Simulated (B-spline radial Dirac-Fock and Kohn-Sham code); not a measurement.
Energy-loss ionisation edge O6 of Bh

System: the Bh atom in the configuration [Rn] 5f14 6d5 7s2 (predicted ground configuration). Calculated with a B-spline atomic structure program, using the first Born approximation with generalised oscillator strengths from a Dirac-Hartree-Slater potential (longitudinal and transverse terms; continuum final states only, so no white lines or fine structure). The edge is taken at 46.61 eV (orbital energy of the model).

Input file task.json (cfg lists n, l and occupation; rrms is the nuclear radius in fm):

```json
{"items": [{
  "Z": 107,
  "q": 0,
  "cfg": [[1, 0, 2], [2, 0, 2], [2, 1, 6], [3, 0, 2], [3, 1, 6], [3, 2, 10], [4, 0, 2], [4, 1, 6], [4, 2, 10], [4, 3, 14], [5, 0, 2], [5, 1, 6], [5, 2, 10], [5, 3, 14], [6, 0, 2], [6, 1, 6], [6, 2, 5], [7, 0, 2]],
  "A": 270,
  "rrms": 5.9733,
  "do": "eels",
  "beams": [[60, 5], [60, 20], [60, 50], [80, 5], [80, 50], [80, 100], [100, 5], [100, 20], [120, 5], [120, 100], [200, 5], [200, 10], [300, 5], [300, 20]]
}]}
```

Launch: `python xray2_run.py task.json out`

Partial cross sections σ(β, Δ) in barn, integrated over a window Δ above the edge and up to the collection semi-angle β, for parallel illumination:

```csv
E₀ (kV),β (mrad),Δ = 25 eV,Δ = 50 eV,Δ = 100 eV,Δ = 200 eV,Δ = 300 eV
60,5,18900,56700,199000,260000,261000
60,20,31100,92600,343000,471000,476000
60,50,34600,102000,381000,546000,560000
80,5,?,?,?,?,?
80,50,28200,83700,313000,450000,462000
80,100,28400,84100,314000,453000,467000
100,5,15300,46700,169000,225000,226000
100,20,23000,68700,257000,359000,363000
120,5,14200,43600,160000,213000,214000
120,100,21600,64500,243000,349000,360000
200,5,11900,36800,138000,186000,187000
200,10,14500,43900,166000,228000,231000
300,5,10800,33300,126000,172000,173000
300,20,13300,40300,153000,219000,224000
```

**Question.** Give the row for 80 kV and 5 mrad.

**Answer.** 16700 b for 25 eV, 50800 b for 50 eV, 182000 b for 100 eV, 240000 b for 200 eV, 241000 b for 300 eV.
